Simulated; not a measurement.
Charge is removed step by step from the 5d level of Fr+, starting from [Rn]. All-electron calculation, scalar-relativistic Kohn-Sham, PBEsol, spin-unpolarised, spherical densities, finite nucleus; Fermi nuclear charge, rms radius 5.6951 fm. Program: a radial shooting solver on a logarithmic mesh with Libxc functionals.

removed (e),E - E(0) (eV),eigenvalue (eV),E minus straight line (eV)
0,0.000,-62.922,0.000
0.125,7.981,-64.857,-0.868
0.25,16.206,-66.813,-1.493
0.375,24.676,-68.790,-1.873
0.5,33.394,-70.786,-2.004
0.625,42.362,-72.801,-1.885
0.75,51.584,-74.835,-1.512
0.875,61.061,-76.888,-0.885
1,70.795,-78.958,0.000

Removing the whole electron costs 70.795 eV by Delta-SCF, against 62.922 eV from minus the eigenvalue at the starting occupation. Slater's transition state (half an electron removed) gives 70.786 eV. Integrating minus the eigenvalue over the occupation (Janak's theorem) gives 70.837 eV. In this scalar-relativistic scheme the density is built from large components alone, so the theorem holds only approximately. The mean slope of the eigenvalue, de/dn, is 16.0 eV per electron.

Cost: 9 timed runs behind this took 0.16 to 0.17 s of wall time each (median 0.16 s), on one thread (processor not recorded).
